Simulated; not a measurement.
A set of 12 reactions (group exchange), with CCSD(T)/CBS values in kJ/mol:

```json
{"reaction": "`BC(F)CO` + `CC(C)(C)Cl` → `BC(C)(C)Cl` + `CC(F)CO`", "ΔE": "-24.0"}
{"reaction": "`O[SiH]([GaH2])CF` + `NC1(O)C=N1` → `FC[SiH2][GaH2]` + `NC1(O)N=C1O`", "ΔE": "113.8"}
{"reaction": "`C[NH][Ga]([NH2])[Cl]` + `CC(N)O` → `[CH3][Ga]([NH2])[Cl]` + `CNC(N)O`", "ΔE": "29.4"}
{"reaction": "`BO[SiH](O)S` + SiH₄ → `BO[SiH](O)[SiH3]` + H₂S", "ΔE": "73.9"}
{"reaction": "`[OH][In]([SH])[SeH]` + `CC(N)=O` → `NC(=O)C[SeH]` + `[OH][InH][SH]`", "ΔE": "154.4"}
{"reaction": "`[F][GeH2][CH2][GaH2]` + SiH₄ → `[F][GeH2][SiH3]` + `[CH3][GaH2]`", "ΔE": "23.0"}
{"reaction": "`CCCCS(C)(=O)=O` + `CCCCOC` → `CCCCOCCCC` + `CS(C)(=O)=O`", "ΔE": "-0.2"}
{"reaction": "`B[NH][AlH][SeH]` + `[AlH3]` → `[AlH2][AlH][SeH]` + `BN`", "ΔE": "68.8"}
{"reaction": "`F[Si]1([SiH3])CC1` + `CF` → `FC[Si]1(F)CC1` + SiH₄", "ΔE": "24.5"}
{"reaction": "`F/[C]([GaH2])=[CH]/[AlH2]` + `CN[SiH3]` → `CN[SiH2][GaH2]` + `F/C=[CH]/[AlH2]`", "ΔE": "1.8"}
{"reaction": "`B[NH][AlH][SeH]` + `[SiH3]Cl` → `Cl[SiH2][SeH]` + `B[NH][AlH2]`", "ΔE": "66.3"}
{"reaction": "`O[SiH]([GaH2])CF` + `CC([SiH3])BCl` → `C[C@@H]([SiH3])B[Si@@H](O)[GaH2]` + `FCCl`", "ΔE": "139.0"}
```

Gas-phase electronic energies from the program, PBE0-D4/def2-TZVP geometries. CCSD(T)/CBS is the MP2 limit (def2-TZVPP, def2-QZVPP) plus CCSD(T) − MP2 in def2-TZVPP, frozen cores. This one scheme is used for every species. Double bonds are as drawn, so ΔE can hold a change between cis and trans. Functionals use def2-TZVPP. B3LYP here is the variant with VWN-RPA as its local correlation; programs differ in this. Elements past krypton have def2 core potentials. For Ga, Ge, In, Se outer-core shells are correlated without core-valence functions, which leaves a few kJ/mol of doubt a bond. Scalar relativity is left out up to krypton. One conformer a species, not always the lowest. Close contacts that the SMILES don't draw, and that count in the energies: O···B 1.75 Å in `BC(F)CO`; Cl···B 2.09 Å in `BC(C)(C)Cl`; Ga···F 2.25 Å in `[F][GeH2][CH2][GaH2]`; H···Al 1.91 Å in `F/[C]([GaH2])=[CH]/[AlH2]`.

Q: Give the mean, mean absolute and largest difference (level minus CCSD(T)/CBS, kJ/mol) for: PBE-D4, PBE0-D4, PBE0, B3LYP, HF/def2-TZVPP, MP2/def2-TZVPP, SCS-MP2/def2-TZVPP, CCSD/def2-TZVPP, CCSD(T)/def2-TZVPP, HF/def2-QZVPP, MP2/def2-QZVPP, SCS-MP2/def2-QZVPP, HF/CBS(def2), MP2/CBS(def2). (Best estimate.)

A: Computed: 
| level | mean | mean absolute | largest |
| --- | --- | --- | --- |
| PBE-D4 | -10.1 | 11.9 | -29.8 |
| PBE0-D4 | -7.0 | 8.4 | -22.4 |
| PBE0 | -7.2 | 8.3 | -22.9 |
| B3LYP | -4.4 | 6.8 | -17.5 |
| HF/def2-TZVPP | 2.0 | 11.0 | 37.7 |
| MP2/def2-TZVPP | 3.5 | 5.2 | 11.9 |
| SCS-MP2/def2-TZVPP | 3.1 | 5.1 | 12.7 |
| CCSD/def2-TZVPP | 0.0 | 2.5 | 7.2 |
| CCSD(T)/def2-TZVPP | -0.4 | 2.7 | -7.7 |
| HF/def2-QZVPP | 2.1 | 11.4 | 37.5 |
| MP2/def2-QZVPP | 3.8 | 4.2 | 12.3 |
| SCS-MP2/def2-QZVPP | 3.4 | 4.2 | 12.4 |
| HF/CBS(def2) | 2.2 | 11.5 | 37.5 |
| MP2/CBS(def2) | 3.9 | 4.4 | 11.9 |

The largest T1 diagnostic in the set is 0.016, for `[OH][InH][SH]` (customary mark 0.02).

CCSD(T)/CBS is a level of theory with its own doubt, and the functionals carry their triple-zeta basis error, so these figures describe this set and don't rank the functionals.

Wall-clock times of runs on species here (3 to 27 atoms): PBE-D4/def2-TZVPP single point (44 runs), 0.2 to 8.1 s each on 2 to 5 threads, plus one NVIDIA H100 GPU for 4 of the runs; PBE0-D4/def2-TZVPP single point (44 runs), 0.25 to 9.5 s each on 2 to 5 threads, plus one NVIDIA H100 GPU for 4 of the runs; CCSD(T)/def2-QZVPP single point (8 runs), 3.9 to 24 s each on 2 to 4 threads, plus one NVIDIA H100 GPU for one of the runs; PBE0-D4/def2-TZVP relaxation (43 runs), 0.6 s to 3.4 min each on 2 to 5 threads, plus one NVIDIA H100 GPU for 5 of the runs; CCSD(T)/def2-TZVPP single point (44 runs), 0.3 s to 5.5 min each on 2 to 5 threads, plus one NVIDIA H100 GPU for 7 of the runs; PBE0-D4/def2-TZVP vibrational analysis (35 runs), 2.9 s to 3.7 min each on 2 to 4 threads, plus one NVIDIA H100 GPU for one of the runs. They ran on various AMD EPYC, Arm Neoverse and Intel Xeon processors (where recorded). Some hosts and some GPUs were shared, so the times are rough. The program was a development build.
